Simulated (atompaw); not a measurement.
**PBE PAW (atompaw) dataset for rubidium (Rb), scalar-relativistic all-electron reference.**

rubidium (Rb), PAW, made with atompaw 4.2.0.5 (PBE, scalar-relativistic). Core [Ar] 3d10, reference 4s2 4p6 5s1 5p0. Waves: 4s (bound): rc 2.10 bohr; 5s (bound): rc 2.10 bohr; 4p (bound): rc 2.60 bohr; 5p (bound, empty): rc 2.60 bohr; 4d channel at 0.25 Ry: rc 2.60 bohr; 4d channel at 1.5 Ry: rc 2.60 bohr. Local part: troulliermartins scheme with l = 3 at -0.5 Ry, radius 1.85 bohr. Core correction: smooth core density matched at 1.30 bohr. Augmentation charge: besselshape compensation charge, radius 2.20 bohr; PAW radius 2.60 bohr; waves and projectors: custom polynom2 7 10 vanderbiltortho.

Estimate the cutoffs (Ry, on a coarse ladder) from which the occupation-weighted sum of valence levels, in a spherical-Bessel basis at the reference potential, stays within 10 and 1 mRy of its value at 400 Ry.

25 Ry and 55 Ry.

Does the potential have ghost states?

No extra level below or beside the all-electron valence levels (s, p, d, f tested).

Is the overlap operator S = 1 + Σ q|β⟩⟨β| positive definite (Bessel basis up to 400 Ry)?

Yes: its lowest eigenvalue is 0.26 (s channel).

Which valence shell sets the plane-wave cutoff?

4p: its level needs 35 Ry to come within 1 mRy, against 10 Ry for 4s.

Timing: the atompaw run behind this took 4.7 s (wall time) on one thread (processor not recorded).
